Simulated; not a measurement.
Species: Ac LXXI. Configuration: [Ar] 3d1 (the NIST ground configuration).

All-electron calculation, scalar-relativistic Kohn-Sham, PBE, spin-polarised, spherical densities, finite nucleus; open shells are filled with parallel spins first (spin-orbit coupling, left out, can overturn this in heavy ions); Fermi nuclear charge, rms radius 5.6697 fm. Program: a radial shooting solver on a logarithmic mesh with Libxc functionals.

Energy parts (eV):
| part | energy |
|---|---|
| total | -544364.71 |
| kinetic | 652591.25 |
| electron-nucleus | -1245237.23 |
| Hartree | 54610.58 |
| exchange-correlation | -6329.32 |

Orbitals (lengths in bohr, moments of r in powers of bohr):
orbital	occ.	eigenvalue (eV)	<r^4>
1s up	1	-112756.4	2.332e-07
1s down	1	-112756.3	2.332e-07
2s up	1	-25377.68	0.00003130
2s down	1	-25370.56	0.00003127
2p up	3	-22242.04	0.00002722
2p down	3	-22236.06	0.00002718
3s up	1	-9884.713	0.0008995
3s down	1	-9875.917	0.0009010
3p up	3	-8982.526	0.0009771
3p down	3	-8973.855	0.0009790
3d up	1	-8303.578	0.0006678
3d down	0	-8292.388	0.0006698
4s up	0	-5160.448	0.01053
4s down	0	-5157.187	0.01055
4p up	0	-4801.189	0.01193
4p down	0	-4798.004	0.01195

The highest occupied level is 3d up at -8303.6 eV. The spin density at the nucleus is -54.9 e/bohr^3 (1s -8.4, 2s -185.1, 3s 138.6). Spin moment in Bohr magnetons: 1. Summed over all electrons, <r^2> = 0.2529 bohr^2, which gives a Langevin (diamagnetic) susceptibility term of -0.2 x 10^-6 cm^3/mol. The electron density at the nucleus is 5.287e+06 e/bohr^3 (large components only). For comparison, the ionisation energy in NIST's Atomic Spectra Database is 8480 eV (theoretical). In exact Kohn-Sham theory the highest level is minus the ionisation energy, but local and semilocal functionals leave it too shallow, through self-interaction and a potential that decays too fast; potentials with the right tail come closer. The density falls to 0.001 e/bohr^3 at r = 0.48 bohr.

The calculation behind this took 0.12 s on one thread (processor not recorded).
